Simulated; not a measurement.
Two isomers of C2H8InNS: A = `C[CH2][In]([NH2])[SH]`, B = `C[N](C)[InH][SH]`.

Isolated molecules relaxed with PBE0-D4/def2-TZVP; ΔE leaves out vibrations. CCSD(T)/CBS adds triple-zeta CCSD(T) − MP2 to the extrapolated MP2 energy (def2 sets, frozen cores). DFT in def2-TZVPP. B3LYP here is the variant with VWN-RPA as its local correlation; programs differ in this. def2 core potentials past Kr. For In outer-core shells are correlated without core-valence functions, which leaves a few kJ/mol of doubt a bond. One conformer a species, not always the lowest.

(1) Which is lower in electronic energy at CCSD(T)/CBS, and by how much? (An estimate is asked.)

(2) Give E(B) − E(A) in kJ/mol with CCSD(T)/def2-TZVPP, ωB97M-V, B3LYP-D4, PBE0-D4, HF/def2-TZVPP, CCSD/def2-TZVPP, B2PLYP. (Best estimate.)

Largest T1 diagnostic: 0.015.

Results:

(1) Computed: A, by 86.3 kJ/mol.

(2) Computed: CCSD(T)/def2-TZVPP 81.1, ωB97M-V 80.3, B3LYP-D4 75.5, PBE0-D4 77.8, HF/def2-TZVPP 75.7, CCSD/def2-TZVPP 81.7, B2PLYP 81.7. None reverses the order clearly.

In def2-TZVPP, CCSD(T) changes the Hartree–Fock value by +5.4 kJ/mol (the triples alone add −0.5 kJ/mol) and MP2 changes it by +13.3 kJ/mol. The D4 term adds −4.0 kJ/mol with B3LYP and −2.0 kJ/mol with PBE0; it sums over pairs of atoms, weighted by their polarisabilities, and B3LYP, whose exchange is more repulsive, gets the larger term.

Wall-clock times of runs on species here (13 atoms): PBE0-D4/def2-TZVPP single point (2 runs), 3.8 to 4.2 s each; B3LYP-D4/def2-TZVPP single point (2 runs), 6 to 7.5 s each; CCSD(T)/def2-TZVPP single point (2 runs), 8 to 11 s each; PBE0-D4/def2-TZVP relaxation (2 runs), 53 to 70 s each. They ran on one NVIDIA H100 GPU, with 2 threads of AMD EPYC 7R13. The hosts and some GPUs were shared with other jobs. The program was a development build.
